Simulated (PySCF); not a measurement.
# Ions at one geometry of [Hf(CH3)3]+

PySCF 2.14.0, RKS PBE0, Hf def2-SVP with ECP60, C def2-SVP, H def2-SVP; non-relativistic Hamiltonian with scalar-relativistic core potentials where named; density fitting; no spin-orbit coupling; singlets restricted, open shells unrestricted. The geometry is relaxed for charge +1, singlet, vacuum:

```xyz
13

Hf    0.0000    0.0000    0.9433
C     1.8909   -0.0523   -0.0549
H     1.8038    0.2438   -1.1154
H     2.6054    0.6407    0.4316
H     2.3125   -1.0750   -0.0200
C    -0.9002    1.6638   -0.0549
H    -1.1131    1.4403   -1.1154
H    -1.8575    1.9361    0.4316
H    -0.2253    2.5402   -0.0200
C    -0.9908   -1.6115   -0.0549
H    -0.6908   -1.6841   -1.1154
H    -0.7479   -2.5767    0.4316
H    -2.0872   -1.4652   -0.0200
```

Energies count from the relaxed state; an electron taken off or put on is at rest in vacuum. Charges and spins are Mulliken's.

| state | energy (eV) | spin squared | charge on Hf1 (e) | spin on Hf1 (e) | dipole about the centre of mass (D) |
| --- | --- | --- | --- | --- | --- |
| charge +1, singlet, vacuum | 0.00 | 0.00 | 1.20 | 0.00 | 2.33 |
| charge +2, doublet, vacuum | 14.78 | 0.76 | 1.37 | 0.28 | 0.96 |

Problem. What does the state charge 0, doublet, vacuum give?

Solution. energy (eV) -5.62, spin squared 0.75, charge on Hf1 (e) 0.76, spin on Hf1 (e) 1.04, dipole about the centre of mass (D) 0.67.

With an electron taken off (doublet) the charges change, summed by element, by Hf +0.16 e, C +0.16 e, H +0.68 e. The vertical ionisation energy is 14.78 eV, against −ε(HOMO) = 12.74 eV of the relaxed state. The level lies 2.0 eV too high, as is usual for semilocal functionals and global hybrids, which keep a self-interaction error.

With an electron put on (doublet) the charges change, summed by element, by Hf -0.44 e, C -0.05 e, H -0.51 e. The vertical electron affinity is 5.62 eV, against −ε(LUMO) = 7.11 eV of the relaxed state.

Open shells may have lower solutions than those found.

Cost: 4 timed runs behind this (inputs of 13 atoms) took 4.3 s to 2 min of wall time each, on 2 threads of Arm Neoverse V2. The hosts were shared with other jobs.
